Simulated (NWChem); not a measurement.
Molecule: InH₅S; SMILES of its parts S.[InH3]

```xyz
7

In     0.0001    -0.8169    -0.0073
H      1.5085    -0.9695     0.8392
H     -1.5025    -0.9700     0.8494
H     -0.0057    -0.8953    -1.7471
S     -0.0001     2.0637     0.0738
H      0.9746     2.2333    -0.8463
H     -0.9811     2.2329    -0.8396
```
Atoms are numbered in this order, from 1.

Level: PBE0/def2-SVP with def2 effective core potentials on In (NWChem), optimised geometry, unscaled harmonic frequencies. def2 effective core potentials on In; no spin-orbit coupling.

```json
[
 {"frequency (cm⁻¹)": "63", "IR intensity (km/mol)": "12.5"},
 {"frequency (cm⁻¹)": "144", "IR intensity (km/mol)": "9.4"},
 {"frequency (cm⁻¹)": "248", "IR intensity (km/mol)": "7.9"},
 {"frequency (cm⁻¹)": "264", "IR intensity (km/mol)": "15.9"},
 {"frequency (cm⁻¹)": "426", "IR intensity (km/mol)": "19.2"},
 {"frequency (cm⁻¹)": "462", "IR intensity (km/mol)": "0.3"},
 {"frequency (cm⁻¹)": "611", "IR intensity (km/mol)": "151.7"},
 {"frequency (cm⁻¹)": "615", "IR intensity (km/mol)": "152.4"},
 {"frequency (cm⁻¹)": "623", "IR intensity (km/mol)": "285.9"},
 {"frequency (cm⁻¹)": "1183", "IR intensity (km/mol)": "0.6"},
 {"frequency (cm⁻¹)": "1754", "IR intensity (km/mol)": "296.8"},
 {"frequency (cm⁻¹)": "1773", "IR intensity (km/mol)": "313.2"},
 {"frequency (cm⁻¹)": "1779", "IR intensity (km/mol)": "47.4"},
 {"frequency (cm⁻¹)": "2718", "IR intensity (km/mol)": "7.6"},
 {"frequency (cm⁻¹)": "2741", "IR intensity (km/mol)": "4.8"}
]
```

zero-point energy: 22.0 kcal/mol
thermal correction to the enthalpy at 298.15 K (with zero-point energy): 26.5 kcal/mol
heat capacity Cv: 19.4 cal/(mol K)
entropy at 298.15 K and 1 atm (symmetry number 1): 79.3 cal/(mol K)

Rigid rotor and harmonic oscillator; modes under 100 cm⁻¹ make the entropy uncertain.
